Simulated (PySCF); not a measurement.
## Correlation energy of Pa(55+) (protactinium, charge +55)

[Kr], closed-shell 1S. All numbers are calculated (PySCF 2.14, the spin-free X2C one-electron Hamiltonian (Gaussian nucleus), in an uncontracted even-tempered set (18 s from 8 bohr⁻², ratio 2.5; 14 p from 10 bohr⁻², ratio 2.5; 8 d from 18 bohr⁻², ratio 2.5; 4 f from 53 bohr⁻², ratio 2.7; 4 g from 79 bohr⁻², ratio 2.7)). Frozen: [Ne]; 26 electrons correlated; the 32 highest virtual orbitals of each spin left out.

MP2 pair energies summed by pair of shells (mhartree):

```tsv
pair	energy	share (%)
3d-3d	-413.33	30.9
4p-4p	-243.49	18.2
3d-4p	-210.54	15.8
3p-3d	-187.72	14.1
3p-3p	-52.56	3.9
3p-4p	-50.73	3.8
3d-4s	-42.09	3.2
3s-3d	-41.53	3.1
3s-3p	-24.11	1.8
4s-4p	-22.52	1.7
3p-4s	-18.88	1.4
3s-4p	-10.33	0.8
4s-4s	-9.79	0.7
3s-3s	-4.39	0.3
3s-4s	-3.48	0.3
```

Total MP2 correlation energy: -1335.5 mhartree.

At this charge the one-electron X2C treatment keeps the bare 1/r₁₂, with no two-electron picture change or Breit term. The effect here is smaller than on the frozen 1s shell; and a scalar Hamiltonian misses the large spin-orbit splitting of the p shells, which matters for ns² → np² pairs.

Cost: the PySCF run behind this took 4.6 s of wall time on 2 threads of Arm Neoverse V1. The host was shared, so the time is rough. Work shared with other runs, such as the integrals, isn't counted.
